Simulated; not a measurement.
Valence configurations of Bk III (all share [Rn]). Calculated with a radial shooting solver on a logarithmic mesh with Libxc functionals: scalar-relativistic Kohn-Sham, r2SCAN, spin-polarised, spherical densities, finite nucleus; open shells are filled with parallel spins first (spin-orbit coupling, left out, can overturn this in heavy ions); meta-GGA in the generalised Kohn-Sham scheme; Fermi nuclear charge, rms radius 5.82 fm (estimated from 0.836 A^(1/3) + 0.57 fm). Order these by energy: 5f9; 5f5 6d2 7s2; 5f8 7s1; 5f7 7p2; 5f7 7s2; 5f8.5 7p0.5; 5f7 6d2; 5f7.5 7s1.5; 5f8 6d0.5 7p0.5; 5f8 6d1.

Answer. From the lowest, in eV above it: 5f9 0.000; 5f8 7s1 1.571; 5f8 6d1 2.776; 5f8.5 7p0.5 3.220; 5f7.5 7s1.5 4.457; 5f8 6d0.5 7p0.5 5.058; 5f7 6d2 6.944; 5f7 7s2 7.941; 5f7 7p2 18.989; 5f5 6d2 7s2 39.719. NIST lists [Rn] 5f9 as the ground configuration; this level of theory agrees among the configurations tried. The energies are those of spherical high-spin densities, not of single terms.

Run times: 10 timed runs behind this took 0.38 to 0.44 s of wall time each (median 0.41 s), on one thread of Arm Neoverse N1. The hosts were shared with other jobs, which can slow a run.
